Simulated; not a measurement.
Question: Lr, configuration [Rn] 5f14 7s1 7p2 (not the ground configuration). Method: scalar-relativistic Kohn-Sham, PBE, spin-polarised, spherical densities, finite nucleus; open shells are filled with parallel spins first (spin-orbit coupling, left out, can overturn this in heavy ions); Fermi nuclear charge, rms radius 5.95 fm (estimated from 0.836 A^(1/3) + 0.57 fm); computed with a radial shooting solver on a logarithmic mesh with Libxc functionals. Some entries of the table are withheld. Estimate them.

orbital  occ.  eigenvalue (eV)  <1/r> (bohr^-1)
1s up       1        -153751.9            153.0
1s down     1        -153751.9            153.0
2s up       1        -30087.83            36.15
2s down     1        -30087.82            36.15
2p up       3        -23834.08            27.99
2p down     3        -23834.07            27.99
3s up       1        -7863.247            13.14
3s down     1        -7863.242            13.14
3p up       3        -6169.948            10.90
3p down     3        -6169.942            10.90
3d up       5        -4951.627            9.952
3d down     5        -4951.621            9.952
4s up       1        -2132.150            5.761
4s down     1        -2132.139            5.761
4p up       3        -1581.822            4.888
4p down     3        -1581.808            4.888
4d up       5        -1117.413            4.402
4d down     5        -1117.399            4.402
4f up       7        -656.9531            4.060
4f down     7        -656.9405            4.060
5s up       1        -501.6165            2.685
5s down     1        -501.5992            2.685
5p up       3        -323.5527            2.259
5p down     3        -323.5375            2.259
5d up       5        -162.2477            1.903
5d down     5        -162.2220            1.903
6s up       1         -74.8943            1.137
6s down     1         -74.7809            1.138
6p up       3         -34.0213           0.8613
6p down     3         -33.7902           0.8645
5f up       7              (1)            1.347
5f down     7              (2)            1.349
7s up       1          -7.9571              (3)
7s down     0          -6.5813              (4)
6d up       0          -4.4383           0.4672
6d down     0          -3.4600           0.4997
7p up       2              (5)           0.2610

Answer: 
(1) 5f up eigenvalue (eV): -15.9683
(2) 5f down eigenvalue (eV): -15.8807
(3) 7s up <1/r> (bohr^-1): 0.3806
(4) 7s down <1/r> (bohr^-1): 0.4001
(5) 7p up eigenvalue (eV): -2.9382

Timing: the calculation behind this took 0.49 s (wall time) on one thread (processor not recorded).
